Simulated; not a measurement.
Cl$_{4}$Ti (SMILES [Cl][Ti]([Cl])([Cl])[Cl]), singlet, at a GFN2-xTB geometry (such geometries of metal compounds can be far from the true shape).

The program was given this input:
Input:
```yaml
crystal:
  periodic: [false, false, false]
  atoms:
    - {symbol: Ti, position_ang: [-0.00000000, -0.00000000, -0.00000000]}
    - {symbol: Cl, position_ang: [1.68598647, -0.53254751, -1.15362652]}
    - {symbol: Cl, position_ang: [0.61270013, 0.47649048, 1.96330506]}
    - {symbol: Cl, position_ang: [-0.94593491, 1.67582411, -0.86823504]}
    - {symbol: Cl, position_ang: [-1.35275169, -1.61976707, 0.05855650]}
basis:
  gaussian:
    orbitals: STO-3G
hamiltonian:
  xc: pbe
accuracy: high
```

Question: Estimate the number of basis functions that PBE/STO-3G returns for this input.

Answer: 54

Question: What total energy does PBE/STO-3G give?

Answer: -2660.8277 Eh
